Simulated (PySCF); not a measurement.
## Fine-structure interval of Rf(77+) by level of theory

Rf(77+) [Ar] 3d9 [3d3/2^4 3d5/2^5, M_J = 5/2] → Rf(77+) [Ar] 3d9 [3d3/2^3 3d5/2^6, M_J = 3/2], as a difference of total energies. Computed with PySCF 2.14 in an uncontracted even-tempered set (15 s from 31 bohr⁻², ratio 2.8; 13 p from 40 bohr⁻², ratio 2.8; 8 d from 40 bohr⁻², ratio 2.8; 3 f from 140 bohr⁻², ratio 3), with the two-component X2C-1e Hamiltonian. Correlated levels: [Ne] frozen; the 66 highest virtual spinors dropped. "Screened" scales the spin-orbit matrix elements by Boettger's factors to mimic the two-electron term; Breit and QED terms are absent.

```
                    method  fine-structure interval (cm⁻¹)
 GHF (screened spin-orbit)                         2775600
GMP2 (screened spin-orbit)                         2774600
     GHF (bare spin-orbit)                         3077600
```
